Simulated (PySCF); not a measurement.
C4H6AlF, SMILES C=[CH][Al]([F])[CH]=C.

Geometry optimised at B3LYP-D3(BJ)/def2-SVP. The structure was generated by enumeration; whether it is a known compound was not checked. The values are those of a single conformer.

Two levels are set side by side: PBE/def2-TZVP (PySCF) and r2SCAN/def2-TZVP (PySCF). Same geometry, gas phase. Differences are taken from unrounded values.

```json
[
 {"quantity": "orbital gap (eV)", "r2SCAN": "4.86"},
 {"quantity": "highest occupied level (eV)", "r2SCAN": "-6.98"},
 {"quantity": "lowest empty level (eV)", "r2SCAN": "-2.12"},
 {"quantity": "dipole moment (D)", "r2SCAN": "2.18"},
 {"quantity": "mean polarisability (bohr³)", "r2SCAN": "69.6"}
]
```

**Question.** What does PBE give, and how far is it from r2SCAN? (Estimate from the structure and the level; the computed values follow.)

**Answer.** 
```csv
quantity,PBE,PBE minus r2SCAN
orbital gap (eV),4.40,-0.46
highest occupied level (eV),-6.71,0.27
lowest empty level (eV),-2.31,-0.20
dipole moment (D),2.14,-0.04
mean polarisability (bohr³),71.3,1.7
```

Rough cost on one machine, each run with all the roots and properties that it gave: r2SCAN against PBE about 3 times.
